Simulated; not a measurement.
**Molecular dynamics of CH₈ClNSi**

Input file:

```yaml
crystal:
  periodic: [false, false, false]
  atoms:
    - { symbol: Si, position_ang: [0.3113, -0.6385, -0.8599] }
    - { symbol: "N", position_ang: [1.0743, 1.0442, 0.1925] }
    - { symbol: H, position_ang: [1.6776, -1.1494, -0.7889] }
    - { symbol: H, position_ang: [-0.393, -1.8729, -1.2954] }
    - { symbol: Cl, position_ang: [-0.1837, 0.5724, -2.4113] }
    - { symbol: H, position_ang: [-0.0647, 0.6305, 0.7541] }
    - { symbol: C, position_ang: [-1.0909, -0.3248, 0.7712] }
    - { symbol: H, position_ang: [1.8914, 0.9581, 0.7802] }
    - { symbol: H, position_ang: [1.0584, 1.9636, -0.2246] }
    - { symbol: H, position_ang: [-1.6674, 0.5862, 0.9697] }
    - { symbol: H, position_ang: [-0.7524, -0.7663, 1.7067] }
    - { symbol: H, position_ang: [-1.8609, -1.0031, 0.4057] }
magnetization:
  spin_polarized: true
basis:
  gaussian: { orbitals: STO-3G }
hamiltonian:
  xc: r2scan
md:
  timestep: 0.5
  n_steps: 150
  ensemble: nve
  temperature: 100.0
  initial_velocities: maxwell_boltzmann
  seed: 331743
```

Launched with:

```bash
$ dft run input.yaml --threads 1 --pin off --max-ram 2048MiB --backend cpu --events-out ev --progress --plain --runs-dir out
```

It starts from a rough guess of a transition structure, not a stationary point.

Output, in part (one step line in 6, the closing report, with atoms numbered from 0):

```
md step     0: t =     0.00 fs  T =   100.0 K  F+E_penalty+E_count = -22793.14167215 eV  E_kin = 0.129260 eV  conserved = -22793.01241215 eV  (24 SCF iters)
md step     6: t =     3.00 fs  T =   951.5 K  F+E_penalty+E_count = -22794.25717647 eV  E_kin = 1.229969 eV  conserved = -22793.02720718 eV  (28 SCF iters)
md step    12: t =     6.00 fs  T =  1120.1 K  F+E_penalty+E_count = -22794.47961294 eV  E_kin = 1.447882 eV  conserved = -22793.03173134 eV  (28 SCF iters)
md step    18: t =     9.00 fs  T =   952.4 K  F+E_penalty+E_count = -22794.24418906 eV  E_kin = 1.231064 eV  conserved = -22793.01312533 eV  (28 SCF iters)
md step    24: t =    12.00 fs  T =  1582.5 K  F+E_penalty+E_count = -22795.06515724 eV  E_kin = 2.045584 eV  conserved = -22793.01957300 eV  (27 SCF iters)
md step    30: t =    15.00 fs  T =  1471.6 K  F+E_penalty+E_count = -22794.90470613 eV  E_kin = 1.902162 eV  conserved = -22793.00254369 eV  (27 SCF iters)
md step    36: t =    18.00 fs  T =  1755.6 K  F+E_penalty+E_count = -22795.28845454 eV  E_kin = 2.269301 eV  conserved = -22793.01915382 eV  (25 SCF iters)
md step    42: t =    21.00 fs  T =  1122.6 K  F+E_penalty+E_count = -22794.46717877 eV  E_kin = 1.451063 eV  conserved = -22793.01611546 eV  (28 SCF iters)
md step    48: t =    24.00 fs  T =  1191.1 K  F+E_penalty+E_count = -22794.56001376 eV  E_kin = 1.539655 eV  conserved = -22793.02035870 eV  (27 SCF iters)
md step    54: t =    27.00 fs  T =  1295.5 K  F+E_penalty+E_count = -22794.69349153 eV  E_kin = 1.674580 eV  conserved = -22793.01891145 eV  (27 SCF iters)
md step    60: t =    30.00 fs  T =  1280.5 K  F+E_penalty+E_count = -22794.67388253 eV  E_kin = 1.655163 eV  conserved = -22793.01871947 eV  (28 SCF iters)
md step    66: t =    33.00 fs  T =  1587.7 K  F+E_penalty+E_count = -22795.07578069 eV  E_kin = 2.052218 eV  conserved = -22793.02356317 eV  (28 SCF iters)
md step    72: t =    36.00 fs  T =  1679.7 K  F+E_penalty+E_count = -22795.19997014 eV  E_kin = 2.171220 eV  conserved = -22793.02875033 eV  (27 SCF iters)
md step    78: t =    39.00 fs  T =  1339.7 K  F+E_penalty+E_count = -22794.75474169 eV  E_kin = 1.731749 eV  conserved = -22793.02299292 eV  (28 SCF iters)
md step    84: t =    42.00 fs  T =  1312.8 K  F+E_penalty+E_count = -22794.71667522 eV  E_kin = 1.696954 eV  conserved = -22793.01972149 eV  (28 SCF iters)
md step    90: t =    45.00 fs  T =  1760.3 K  F+E_penalty+E_count = -22795.30772681 eV  E_kin = 2.275308 eV  conserved = -22793.03241909 eV  (26 SCF iters)
md step    96: t =    48.00 fs  T =  1387.7 K  F+E_penalty+E_count = -22794.81706907 eV  E_kin = 1.793769 eV  conserved = -22793.02329976 eV  (27 SCF iters)
md step   102: t =    51.00 fs  T =  1228.3 K  F+E_penalty+E_count = -22794.60548398 eV  E_kin = 1.587697 eV  conserved = -22793.01778731 eV  (27 SCF iters)
md step   108: t =    54.00 fs  T =  1761.9 K  F+E_penalty+E_count = -22795.30991616 eV  E_kin = 2.277439 eV  conserved = -22793.03247764 eV  (27 SCF iters)
md step   114: t =    57.00 fs  T =  1489.0 K  F+E_penalty+E_count = -22794.94485017 eV  E_kin = 1.924745 eV  conserved = -22793.02010542 eV  (27 SCF iters)
md step   120: t =    60.00 fs  T =  1608.1 K  F+E_penalty+E_count = -22795.09525811 eV  E_kin = 2.078651 eV  conserved = -22793.01660730 eV  (27 SCF iters)
md step   126: t =    63.00 fs  T =  1781.3 K  F+E_penalty+E_count = -22795.32638025 eV  E_kin = 2.302444 eV  conserved = -22793.02393646 eV  (27 SCF iters)
md step   132: t =    66.00 fs  T =  1006.9 K  F+E_penalty+E_count = -22794.30709865 eV  E_kin = 1.301511 eV  conserved = -22793.00558792 eV  (25 SCF iters)
md step   138: t =    69.00 fs  T =  1665.4 K  F+E_penalty+E_count = -22795.17743151 eV  E_kin = 2.152727 eV  conserved = -22793.02470455 eV  (26 SCF iters)
md step   144: t =    72.00 fs  T =  1444.4 K  F+E_penalty+E_count = -22794.88363220 eV  E_kin = 1.867008 eV  conserved = -22793.01662452 eV  (28 SCF iters)
md step   150: t =    75.00 fs  T =  1445.1 K  F+E_penalty+E_count = -22794.88900059 eV  E_kin = 1.867937 eV  conserved = -22793.02106396 eV  (24 SCF iters)
Total energy: -22794.88900834 eV, -837.6967201256 hartree
Atom 0 at    -0.121973    -1.087398    -0.924212 Å, force    -0.330532    -0.251406    -0.681073 eV/Å
Atom 1 at     1.724516     2.155378     0.205547 Å, force    -2.320181     1.948315     6.557370 eV/Å
Atom 2 at     1.046703    -1.398163    -0.144475 Å, force     0.879608     0.228236    -0.693886 eV/Å
Atom 3 at    -0.467672    -2.236685    -1.779701 Å, force     0.141259     0.568248     0.236423 eV/Å
Atom 4 at    -0.066804     0.619499    -2.203812 Å, force     0.318093    -0.413021     0.311816 eV/Å
Atom 5 at     1.536295     3.158955     0.634253 Å, force     0.688835    -2.429280    -2.026347 eV/Å
Atom 6 at    -1.309827    -0.836097     0.458477 Å, force    -0.580928    -1.245498     1.473229 eV/Å
Atom 7 at     2.598915     2.048629    -0.171585 Å, force     5.687195     0.522081    -0.921401 eV/Å
Atom 8 at     1.227820     1.944031    -0.592957 Å, force    -4.077815    -0.065138    -3.604943 eV/Å
Atom 9 at    -1.927722     0.090370     0.534149 Å, force     0.572885    -0.849621    -0.095493 eV/Å
Atom 10 at    -0.661398    -0.995830     1.351599 Å, force    -0.629390     1.039072    -0.228257 eV/Å
Atom 11 at    -1.929737    -1.762070     0.516005 Å, force    -0.349029     0.948013    -0.327437 eV/Å
Dipole moment:     0.016085    -0.254830     0.091546 e Å
```

All steps were run. The conserved energy stayed within 2.5 meV per atom of its start (net change -0.72 meV per atom), so there is no drift, though single steps change it by up to 24 meV in the whole system, a sign of fast motions only just resolved. The kinetic energy rose, since the run started high on the potential surface and went downhill. It ends in pieces (CH5ClSi + H3N), so much of that is their flight and rotation, not heat. A run of 0.075 ps of so small a system gives no equilibrium averages. The orbitals were unrestricted but ended closed-shell. Limits of this set-up: minimal basis.

The planned step would form Si1–C7, N2–H6 and break Si1–N2, H6–C7. These pairs go: Si1–C7 2.17 → 1.84 Å, N2–H6 1.34 → 1.11 Å, Si1–N2 2.13 → 3.90 Å, H6–C7 1.40 → 4.91 Å. In the last frame they stand as after the step (other bonds may differ from the relaxed reactants and products). It ends as CH5ClSi + H3N. Pairs count as bonded within 1.25 times the sum of covalent radii (0.12 Å more for H–H).

Last frame:

```xyz
12
Properties=species:S:1:pos:R:3
Si -0.122 -1.087 -0.924
N 1.724 2.155 0.205
H 1.047 -1.398 -0.144
H -0.468 -2.237 -1.780
Cl -0.067 0.620 -2.204
H 1.536 3.159 0.634
C -1.310 -0.836 0.459
H 2.599 2.049 -0.172
H 1.228 1.944 -0.593
H -1.928 0.090 0.534
H -0.661 -0.996 1.352
H -1.930 -1.762 0.516
```

Time of the run: 11 min on 1 thread of Intel(R) Xeon(R) CPU @ 2.60GHz (Ice Lake), on a shared host, peak memory 0.18 GiB.
